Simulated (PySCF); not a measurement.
## Finite-field polarisability of O²⁺ (oxygen, charge +2)

[He] 2s2 2p2, high-spin 3P determinant. Calculation: PySCF 2.14, in aug-cc-pCVTZ-DK with one added diffuse shell each of s, p, d, f type (8s7p5d3f, 75 functions); the spin-free X2C one-electron Hamiltonian (Gaussian nucleus). Frozen: 1s2. Energy changes in a uniform field (μhartree):

```tsv
axis	F (au)	HF	MP2	CCSD	CCSD(T)
x	0.01	-95.477	-87.571	-87.211	-87.209
x	0.02	-381.888	-350.325	-348.858	-348.849
y	0.011	-104.987	-99.940	-98.428	-98.391
y	0.022	-419.933	-399.770	-393.715	-393.567
```

By symmetry the remaining axis equals y.

(1) Derive α along x at CCSD(T) from the two fields.

(2) And the mean polarisability at each level?

## Answers

(1) With ΔE = −αF²/2 − γF⁴/24, α = −(16 ΔE(F) − ΔE(2F))/(6F²) = 1.744 bohr³.

(2) The components xx, yy, zz at CCSD(T) are 1.744, 1.626, 1.626, the third axis being equal by symmetry to one of the two computed. Means: HF 1.793, MP2 1.685, CCSD 1.666, CCSD(T) 1.666 bohr³.
